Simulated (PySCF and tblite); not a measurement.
C11H15N, numbered as in [CH3:1][N:2]1[CH2:3][CH2:4][CH2:5][CH2:6][c:7]2[cH:8][cH:9][cH:10][cH:11][c:12]21. Search: ETKDG and KDG, MMFF94s, GFN2-xTB, 60 starts; geometries at GFN2-xTB. Energies: PBE0-D3(BJ)/6-31G*, with GFN2-xTB thermal terms (modes under about 100 cm⁻¹ blended into free rotors). Symmetry numbers and mirror images are counted. Conformers within 3 kcal/mol (GFN2-xTB free energy) were kept, 10 at most. GIAO shieldings: PBE0/6-31G*. Shifts are against TMS (¹H), TMS (¹³C), NH3 (¹⁵N) at the same level. Codes: tblite and PySCF.

The 7-ring runs over atoms 2–3–4–5–6–7–12. Of a mirror pair one member is shown.

Two conformers hold nearly all the population. I: 7-ring puckered (ring torsions 72, -47, -42, 75, 1, -58, 8°); δ(C4) = 25.25 ppm. II: 7-ring puckered (ring torsions 69, -63, 78, -68, 5, 65, -89°); δ(C4) = 32.52 ppm. The average over the ensemble at 298.15 K is 30.82 ppm.

What populations and free-energy difference follow from a two-state model?

p(I) = (30.82 − 32.52)/(25.25 − 32.52) = 0.23, so K = p(II)/p(I) = 3.28 and G(II) − G(I) = −RT ln K = -0.70 kcal/mol. The weights computed directly are 23.4 % and 76.6 %.


¹⁵N shifts are against a computed isolated NH3 molecule, about 20 ppm from the liquid.

The calculation behind this (27 atoms in its input) took 2.1 min (wall time) on one thread of Arm Neoverse V1. The host was shared with other jobs, which can slow a run.
